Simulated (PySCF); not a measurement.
AcH: energy against distance

Set-up: basis Ac ANO-RCC-VDZP, H ANO-RCC-VDZP; spin-free X2C with a Gaussian nucleus; PySCF 2.14. Energies in eV from Ac (6d1 7s2) + H in their ground configurations at the same level. State: singlet, about 0.1 electrons in the 5f shell (Mulliken).

Curves on a restricted Hartree–Fock reference rise too fast on stretching and do not dissociate correctly.

| R (Å) | PBE0 | RHF-CCSD(T) |
| --- | --- | --- |
| 1.854 | -2.373 |  |
| 1.940 | -2.608 | -2.711 |
| 2.027 | -2.744 | -2.854 |
| 2.091 | -2.794 | -2.911 |
| 2.156 | -2.809 | -2.933 |
| 2.221 | -2.795 | -2.926 |
| 2.307 | -2.740 | -2.880 |
| 2.415 | -2.628 | -2.778 |
| 2.544 | -2.449 | -2.610 |
| 2.717 | -2.167 |  |

Put a parabola through the three lowest points of the PBE0 curve and estimate Re, k and ωe (reduced mass 1.003 u; 1 eV/Å² = 0.16022 mdyn/Å; ωe = 1302.8·√(k/μ) cm⁻¹).

Through R = 2.091, 2.156, 2.221 Å the second-order coefficient is 3.43 eV/Å², so Re ≈ 2.157 Å, k ≈ 1.10 mdyn/Å and ωe ≈ 1364 cm⁻¹. A polynomial fit of higher order to the unrounded PBE0 energies gives Re = 2.155 Å, k = 1.12 mdyn/Å, ωe = 1374 cm⁻¹; anharmonicity and rounding make the difference.

The higher-order fit for each curve: PBE0: Re = 2.155 Å, ωe = 1374 cm⁻¹, De = 2.81 eV; RHF-CCSD(T): Re = 2.171 Å, ωe = 1340 cm⁻¹, De = 2.93 eV.

⟨S²⟩ is raised (AcH 0.17), so spin contamination touches these numbers. Correlated steps freeze 34 core orbitals. Correlated levels converge slowly with the basis: in double zeta they bind strong bonds too weakly, by up to about 1 eV, and carry superposition errors of some tenths. ⟨S²⟩ of the unrestricted solution departs from its pure value on part of the curve, where spin states mix. These are scalar-relativistic numbers at best; spin–orbit coupling would shift them, the dissociation energy most. Where the molecule has an RHF reference, its open-shell atoms are computed with UHF.
